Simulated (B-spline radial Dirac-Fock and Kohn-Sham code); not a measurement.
Binding energies of Bh¹⁶⁺

System: the Bh¹⁶⁺ ion, configuration [Rn] 5f5 (tabulated as the ground configuration, which this calculation does not bear out); nuclear rms radius 5.9733 fm (A = 270).

Calculated with an atomic code on a B-spline grid, using Dirac-Fock (average of configuration) total-energy differences with a finite nucleus, the Breit interaction including its frequency dependence, and self-energy and vacuum-polarisation corrections. No correlation. Energies are counted from the vacuum level.

All terms are in eV, carry their sign (relaxation lowers the binding energy) and add up to the binding energy; ⟨r⟩ is the mean radius of the orbital in the initial state.

```tsv
subshell	−ε (Koopmans)	relaxation	Gaunt	retardation	self-energy	vacuum polarisation	binding energy	⟨r⟩ (bohr)
K	170596.6	-115.05	-918.02	89.30	-654.99	210.09	169208.0	0.011
L1	34416.1	-65.05	-122.99	10.32	-120.48	38.55	34156.4	0.044
L2	33383.7	-72.52	-203.50	15.99	-21.97	8.04	33109.8	0.035
L3	24988.8	-62.12	-115.77	30.24	-10.95	-1.04	24829.2	0.047
M1	9468.4	-34.57	-26.34	2.41	-28.04	9.25	9391.1	0.116
M2	8987.0	-36.71	-42.39	2.56	-5.86	2.15	8906.7	0.108
M3	6962.7	-31.17	-23.51	6.47	-3.12	-0.35	6911.0	0.130
M4	6226.4	-35.51	-18.25	1.90	1.54	-0.39	6175.7	0.111
M5	5863.4	-33.86	-12.97	2.06	0.69	-0.35	5819.0	0.117
N1	2940.5	-14.37	-6.73	0.63	-7.87	2.62	2914.7	0.248
N2	2710.5	-14.77	-10.85	0.61	-1.48	0.59	2684.6	0.245
N3	2137.2	-12.06	-5.40	1.68	-0.74	-0.13	2120.6	0.284
N4	1780.2	-12.68	-3.47	0.30	0.52	-0.14	1764.7	0.277
N5	1682.7	-11.97	-2.13	0.36	0.29	-0.13	1669.1	0.288
N6	1213.9	-13.44	-0.41	-0.12	0.52	-0.11	1200.3	0.268
N7	1186.1	-13.05	0.22	-0.10	0.42	-0.10	1173.4	0.273
O1	1000.6	-4.47	-1.78	0.15	-2.24	0.75	993.1	0.494
O2	897.5	-4.36	-2.82	0.13	-0.35	0.15	890.3	0.504
O3	735.1	-3.27	-1.29	0.45	-0.15	-0.05	730.8	0.578
O4	578.8	-3.00	-0.64	0.05	0.18	-0.05	575.4	0.611
O5	553.6	-2.75	-0.32	0.07	0.12	-0.04	550.7	0.633
O6,7	372.3	-2.11	0.20	-0.04	0.14	-0.03	370.5	0.715
P1	410.1	-0.73	-0.53	0.04	-0.68	0.23	408.5	0.943
P2	365.9	-0.72	-0.80	0.03	-0.10	0.05	364.3	0.983
P3	317.6	-0.47	-0.37	0.13	-0.03	-0.02	316.9	1.111
```

For the deepest level, K (1s), the Breit terms make up -0.490 % of the binding energy, QED -0.263 % and orbital relaxation -0.068 %.

Spin-orbit splittings: 2p 8280.6 eV, 3p 1995.7 eV, 3d 356.7 eV, 4p 564.1 eV, 4d 95.64 eV, 4f 26.88 eV, 5p 159.5 eV, 5d 24.67 eV.
